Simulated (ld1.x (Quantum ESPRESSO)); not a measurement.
## Transferability test, TM potential for einsteinium (Es)

| Property | Result |
| --- | --- |
| Element | einsteinium |
| Generator | ld1.x (Quantum ESPRESSO) 7.5 |
| Type | norm-conserving Troullier–Martins (Kleinman–Bylander form) |
| Functional | PW91 |
| Relativity | scalar-relativistic |
| Frozen core | [Xe] 4f14 5d10 6s2 |
| Valence charge | 19 |
| Reference configuration | 5f11 6p6 6d1 7s1 7p0 |
| Partial waves | 7s (bound): rc 2.40 bohr; 6d (bound): rc 3.05 bohr; 5f (bound): rc 1.40 bohr; 6p (bound): rc 1.80 bohr |
| Local potential | the p channel |
| Core correction | a·sin(br)/r model core inside 1.20 bohr |

Energies are relative to the spin-unpolarised reference configuration 5f11 6p6 6d1 7s1 7p0; without spin polarisation the order of configurations can differ from experiment. Not all tests gave a result: 1 of 7 tests not solved or not reliable. Left out of the table: 5f11 6p6 6d0 7s0 7p1 (solver errors, printed error -2.1 eV).

```
valence configuration  charge  ΔE all-electron (eV)  error AE − PS (meV)
 5f11 6p6 6d0 7s2 7p0       0                -3.371                 +2.9
 5f11 6p6 6d0 7s1 7p0      +1                 3.333                  +13
 5f11 6p6 6d0 7s0 7p0      +2                15.863                  -20
 5f11 6p5 6d0 7s2 7p0      +1                26.232                 +287
 5f11 6p6 6d1 7s0 7p0      +1                 6.492                 -7.9
  5f9 6p6 6d0 7s0 7p0      +4                84.358                 -267
```

Levels in the configuration 5f11 6p6 6d1 7s0 7p0:

```tsv
level	all-electron (eV)	pseudo (eV)
5f	-10.392	-10.363
6p	-30.450	-30.436
6d	-5.831	-5.832
```

These tests converged, but a pseudo level misses the all-electron one widely, so the file describes the atom poorly there or has found another state: 5f9 6p6 6d0 7s0 7p0: empty 7p by 17.7 eV.

Cost: the calculation behind this took 2.9 s of wall time on one thread (processor not recorded).
